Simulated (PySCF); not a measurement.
Polarisability and C₆ of Fr⁺ (francium, charge +1)

[Rn], closed-shell 1S. All numbers are calculated (PySCF 2.14, the spin-free X2C one-electron Hamiltonian (Gaussian nucleus), in aug-cc-pVTZ-X2C). Coupled (time-dependent) response in atomic units; α is the mean over directions.

```csv
method,mean α (bohr³),C₆ (like pair),S(−4)
PBE0,19.75,196.9,52.20
```

S(−4) is the Cauchy moment in α(ω) = α(0) + S(−4) ω² + …

α(iu) at PBE0:

```
u (hartree)  α(iu) (bohr³)
          0          19.75
     0.0500          19.62
      0.100          19.25
      0.200          17.90
      0.300          16.09
      0.500          12.35
      0.750          8.721
       1.00          6.332
       1.50          3.729
       2.00          2.469
       3.00          1.328
       5.00         0.5660
```

A single London oscillator, α(iu) = α/(1 + u²/ω²), gives C₆ = (3/4) ω α². Matching the computed C₆ needs ω = 4 × 196.9 / (3 × 19.75²) = 0.673 hartree.

For an ion, C₆ is the dispersion term alone; charge-induced terms of lower order in 1/R come first.

Spin-orbit coupling, which splits the p, d and f shells strongly at this Z, is absent.
